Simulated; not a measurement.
All-electron atom: Cf16+ in [Hg] 5f2. Method: Dirac Kohn-Sham, PBE, spin-unpolarised, spherical densities, finite nucleus; open shells fill j = l - 1/2 first; Fermi nuclear charge, rms radius 5.84 fm (estimated from 0.836 A^(1/3) + 0.57 fm); computed with a radial shooting solver on a logarithmic mesh with Libxc functionals.

Spin-orbit splittings of the eigenvalues, e(l+1/2) - e(l-1/2), with zeta = 2 splitting/(2l+1) and mean radii in bohr:

| shell | occ. | splitting (eV) | zeta (eV) | <r> j=l-1/2 | <r> j=l+1/2 |
|---|---|---|---|---|---|
| 2p | 6 | 5266 | 3510 | 0.04100 | 0.05209 |
| 3p | 6 | 1234 | 822.3 | 0.1249 | 0.1448 |
| 3d | 10 | 240.6 | 96.25 | 0.1244 | 0.1301 |
| 4p | 6 | 332.7 | 221.8 | 0.2855 | 0.3235 |
| 4d | 10 | 59.82 | 23.93 | 0.3176 | 0.3285 |
| 4f | 14 | 16.46 | 4.703 | 0.3118 | 0.3171 |
| 5p | 6 | 87.97 | 58.65 | 0.6002 | 0.6727 |
| 5d | 10 | 14.04 | 5.615 | 0.7221 | 0.7435 |
| 5f | 2 | 2.904 | 0.8296 | 0.8622 | 0.8727 |

The run behind this took 0.16 s (wall time) on one thread (processor not recorded).
